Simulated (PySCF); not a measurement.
trans-dichloroethylene cation (C₂H₂Cl₂), SMILES C(=C\Cl)/Cl (connectivity only; charge and spin as stated), charge +1, multiplicity 2. Geometry: r2SCAN-D4/def2-SVP. The spin state was assumed, not searched.

Level of theory: r2SCAN-D4/def2-SVP run with PySCF 2.14.0.

Harmonic wavenumbers (cm⁻¹): 166, 250, 369, 832, 855, 948, 961, 1240, 1261, 1464, 3179, 3181. Rotational constants (GHz): 49.63, 1.583, 1.534; symmetry number 2.

Work out the zero-point energy and the ideal-gas rigid-rotor harmonic-oscillator thermochemistry at 298.15 K and 1 atm.

ZPE = ½ Σ hcν = ½ × 14706 cm⁻¹ = 21.02 kcal/mol. H − E(el) = 24.46 kcal/mol. Entropy in cal/(mol K): translation 39.63, rotation 24.01, vibration 5.95, spin 1.38, total 70.96. G − E(el) = 3.30 kcal/mol. Cp = 15.59 cal/(mol K).
